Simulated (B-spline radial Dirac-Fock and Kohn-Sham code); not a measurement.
# Bk⁸⁹⁺: scattering cross sections and density moments

System: Bk⁸⁹⁺, configuration 1s2 2s2 2p4.

The run's input, task.json:

```json
{"items": [{
  "Z": 97,
  "q": 89,
  "cfg": [[1, 0, 2], [2, 0, 2], [2, 1, 4]],
  "A": 247,
  "rrms": 5.8153,
  "do": ["scatter"],
  "s": [0.0, 0.04, 0.05, 0.07, 0.08, 0.1, 0.12, 0.14, 0.18, 0.21, 0.26, 0.32, 0.38, 0.47, 0.57, 0.69, 0.84, 1.02, 1.24, 1.51, 1.83, 2.23, 2.71],
  "pz": [0, 0.1, 0.2, 0.3, 0.4, 0.5, 0.6, 0.8, 1.0, 1.2, 1.4, 1.6, 1.8, 2.0, 2.5, 3.0, 4.0, 5.0, 7.0, 10.0, 15.0, 20.0, 30.0, 40.0, 60.0, 100.0],
  "hv_scatter": [2000, 17479.3, 20000, 30000, 50000, 100000, 200000, 500000]
}]}
```

Command: `python xray_run.py task.json out`

These are calculated numbers from a radial atomic solver; the model is configuration-average Dirac-Fock orbitals.

```
Sum of ⟨r⟩                          : 0.3178 bohr
Sum of ⟨r²⟩                         : 0.01801 bohr²
Sum of ⟨1/r⟩                        : 454.49 per bohr
Langevin diamagnetic susceptibility : -0.0143 × 10⁻⁶ cm³/mol
Lamb shielding (α²/3)Σ⟨1/r⟩         : 8067 ppm
```

Coherent scattering is the Thomson cross section weighted by f₀², without anomalous dispersion; incoherent scattering is Klein-Nishina weighted by S. The Lamb formula is the non-relativistic shielding expression. Electron correlation is left out. A dash stands where the photon energy is too low for the impulse approximation behind that column.

```csv
hν (keV),coherent (b),incoherent (b),incoherent per electron (b)
2,42.56,–,–
17.4793,41.21,–,–
20,40.80,–,–
30,38.77,–,–
50,33.32,–,–
100,19.85,–,–
200,8.165,–,–
500,2.018,1.902,0.238
```
